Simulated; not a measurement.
`C/C=C\OC` + `O[AsH2]` → `CO[AsH2]` + `C=COC` at 700 K and 1 bar (substitution at a C–C bond).

Calculated with an electronic-structure code (gas phase, PBE0-D4/def2-TZVP geometries, no zero-point term in ΔE). CCSD(T)/CBS adds triple-zeta CCSD(T) − MP2 to the extrapolated MP2 energy (def2 sets, frozen cores). For As outer-core shells are correlated without core-valence functions, which leaves a few kJ/mol of doubt a bond. Scalar relativity is left out up to krypton. Each species was taken in one conformer, which may not be the lowest.

| species | CCSD(T)/CBS energy (Eh) | H − E (kJ/mol) | S (J/(mol·K)) |
| --- | --- | --- | --- |
| `C/C=C\OC` | -232.15971 | 374.0 | 455.6 |
| `O[AsH2]` | -2311.97217 | 115.9 | 321.3 |
| `CO[AsH2]` | -2351.21577 | 205.2 | 375.1 |
| `C=COC` | -192.89987 | 283.2 | 373.9 |

H − E and S are ideal-gas, rigid-rotor, harmonic terms from PBE0-D4/def2-TZVP, for one conformer and one mirror image of each species. 1 Eh = 2625.50 kJ/mol, R = 8.31446 J/(mol·K).

Problem. By hand: ΔE, ΔH, ΔS and ΔG.

Solution. ΔE = (-2351.21577) + (-192.89987) − (-232.15971) − (-2311.97217) = 0.01624 Eh = 42.6 kJ/mol. Δ(H − E) = 205.2 + 283.2 − 374.0 − 115.9 = -1.5, so ΔH = 41.1 kJ/mol. ΔS = 375.1 + 373.9 − 455.6 − 321.3 = -27.9 J/(mol·K). ΔG = 41.1 − 700 × (-27.9)/1000 = 60.6 kJ/mol.

Problem. By hand: the equilibrium constant, and the temperature at which ΔG would vanish if ΔH and ΔS stayed fixed.

Solution. log₁₀ K = −ΔG/(RT ln 10) = -4.5. ΔH and −TΔS have one sign here, so there is no such temperature.

TΔS isn't small against ΔH here. A doubt of 5 kJ/mol in ΔE shifts log₁₀ K by 0.4 here. Other conformers and mirror images would add mixing entropy, several J/(mol·K) or more a flexible species. Modes under 60 cm⁻¹, often nearly free rotors, make the harmonic entropy too high. These are equilibria of isolated gas molecules and say nothing of rates. Largest T1 diagnostic: 0.012 (customary marks: 0.02 for closed shells, 0.045 for open ones).

Wall-clock times of runs on species here (5 to 13 atoms): PBE0-D4/def2-TZVP relaxation (4 runs), 8 to 22 s each; PBE0-D4/def2-TZVP vibrational analysis (4 runs), 28 s to 2.3 min each. They ran on 2 to 4 threads of AMD EPYC 9R45 or Arm Neoverse V1 (where recorded). Some hosts were shared with other jobs. The program was a development build.
